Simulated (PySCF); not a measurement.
CH3BO, charge +1, doublet, geometry from GFN2-xTB (a state made from the parent by changing its charge; the spin is typed, not shown lowest). Base run: HF/6-31G run with PySCF.

Geometry (Å):
```xyz
6

B     -1.2196    -0.1168    -0.4118
H     -1.8046    -0.7464     0.4179
H     -1.5020     0.9125    -0.9486
H     -1.6335    -0.7835    -1.3128
O      1.2332     0.1436     0.4474
C      0.1954     0.0087     0.0538
```
Charge +1, spin multiplicity 2.
Orbitals are unrestricted.
All else is at PySCF's defaults.

Variants of this job, named by their change:

| change | E (Eh) | HOMO (eV) | <S^2> | core-seconds (rough) |
|---|---|---|---|---|
| base | -138.66565 | -20.61 | 0.778 | 0.2 |
| functional = revpbe | -139.47292 | -15.52 | 0.752 | 3 |
| functional = pbe; dispersion = d3zero | -139.33555 | -15.54 | 0.752 | 3 |
| functional = mn12l | -139.36841 | -15.64 | 0.753 | 4 |
| functional = pbe0; dispersion = d3bjm | -139.33034 | -16.97 | 0.755 | 3 |
| functional = tpssh | -139.51145 | -16.37 | 0.755 | 6 |
| functional = bp86 | -139.50288 | -15.63 | 0.752 | 3 |
| functional = o3lyp | -139.45757 | -16.15 | 0.753 | 3 |
| functional = wb97m_v | -139.43477 | -18.94 | 0.754 | 100 |
| functional = b3lyp | -139.50225 | -16.68 | 0.754 | 3 |
| functional = wb97x_v | -139.44231 | -19.25 | 0.755 | 100 |
| functional = mn15 | -139.32774 | -17.25 | 0.753 | 4 |
| functional = b3lyp5 | -139.42484 | -16.59 | 0.754 | 3 |

Total energies compare only within one method and basis.

Open shells are given as the SCF converged; they aren't shown to be the lowest states, and a large step between rows can be another state.
